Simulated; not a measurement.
Reactions of `F[SiH2]S[SiH2]Cl`.

Isolated molecules relaxed with PBE0-D4/def2-TZVP; ΔE leaves out vibrations. CCSD(T)/CBS adds triple-zeta CCSD(T) − MP2 to the extrapolated MP2 energy (def2 sets, frozen cores). This one scheme is used for every species. Functionals use def2-TZVPP. For Ge outer-core shells are correlated without core-valence functions, which leaves a few kJ/mol of doubt a bond. Scalar relativity is left out up to krypton. One conformer a species, not always the lowest.

```csv
reaction,ωB97M-V (kJ/mol),MP2/CBS(def2) (kJ/mol)
`F[SiH2]S[SiH2]Cl` + `O[SiH3]` → `O[SiH2][SiH2]F` + `S[SiH2]Cl`,90,99
`F[SiH2]S[SiH2]Cl` + `[SiH3]S` → `F[SiH2][SiH2]S` + `S[SiH2]Cl`,82,89
`F[SiH2]S[SiH2]Cl` + H–F → `F[SiH2]S[SiH2]F` + HCl,-40,-31
`F[SiH2]S[SiH2]Cl` + `CO[C](=N)[GeH3]` → `COC(=N)[SiH2]F` + `Cl[SiH2][S][GeH3]`,10,12
`F[SiH2]S[SiH2]Cl` + CH₃OH → `CO[SiH2]S[SiH2]F` + HCl,-8,-5
`F[SiH2]S[SiH2]Cl` + `C[SiH2]C(=N)N` → `N=C(N)[SiH2]Cl` + `C[SiH2]S[SiH2]F`,-10,-10
`F[SiH2]S[SiH2]Cl` + H₂O → `O[SiH2]S[SiH2]Cl` + H–F,34,31
`F[SiH2]S[SiH2]Cl` + `COCBCl` → `CO[SiH2]S[SiH2]F` + `ClBCCl`,-22,-28
`F[SiH2]S[SiH2]Cl` + `F[Si](F)(Cl)[SiH2]Cl` → `F[SiH2][SiH2]Cl` + `F[Si](F)(Cl)S[SiH2]Cl`,9,10
`F[SiH2]S[SiH2]Cl` + `S[SiH]1CC1` → `Cl[SiH2][SiH]1CC1` + `F[SiH2]SS`,162,171
```

(1) Give the CCSD(T)/CBS values in the same order. (Estimate.)

Largest T1 diagnostic: 0.014, for `COC(=N)[SiH2]F`.

## Answers

(1) The calculation gave: 88, 79, -37, 11, -7, -9, 33, -25, 10, 160 kJ/mol.

Wall-clock times of runs on species here (2 to 13 atoms): PBE0-D4/def2-TZVPP single point (27 runs), 0.15 to 8 s each on 2 to 4 threads, plus one NVIDIA H100 GPU for 2 of the runs; PBE0-D4/def2-TZVP vibrational analysis (18 runs), 0.8 s to 3.2 min each on 2 to 4 threads, plus one NVIDIA H100 GPU for one of the runs. They ran on various AMD EPYC, Arm Neoverse and Intel Xeon processors (where recorded). Some hosts and some GPUs were shared, so the times are rough. The program was a development build.
